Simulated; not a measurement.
Values are calculated unless marked as measured or tabulated.
The radium ion Ra20+, 68 electrons, occupied as [Kr] 4d10 4f14 5s2 5p5 5d1 (not the ground configuration). Code: a radial shooting solver on a logarithmic mesh with Libxc functionals. Model: scalar-relativistic Kohn-Sham, PBEsol, spin-polarised, spherical densities, point nucleus; open shells are filled with parallel spins first (spin-orbit coupling, left out, can overturn this in heavy ions).

Radial electron density D(r) = 4 pi r^2 rho(r):

```
   r/bohr * D(r) (the largest magnitude, 170, reaches the edge; | marks zero)
0.0006522 |  *
0.0008493 |    *
 0.001115 |      *
 0.001452 |        *
 0.001905 |            *
 0.002481 |                 *
 0.003256 |                      *
  0.00424 |                            *
 0.005566 |                                  *
 0.007247 |                                      *
 0.009513 |                                        *
  0.01239 |                                      *
  0.01626 |                                   *
  0.02117 |                                    *
  0.02779 |                                          *
  0.03618 |                                                   *
   0.0475 |                                                      *
  0.06185 |                                               *
  0.08118 |                                          *
   0.1057 |                                                *
   0.1387 |                                                  *
   0.1807 |                                     *
   0.2371 |                              *
   0.3088 |                                   *
   0.4053 |                           *
   0.5278 |              *
   0.6927 |       *
    0.902 |   *
    1.184 |*
    1.542 *
    2.024 *
```

D(r) has 4 maxima, at r = 0.00936, 0.0449, 0.126, 0.314 bohr, and minima at 0.0185, 0.0799, 0.226 bohr, inside which lie 1.85, 10.88, 30.24 electrons.

The calculation behind this took 0.28 s of wall time on one thread (processor not recorded).
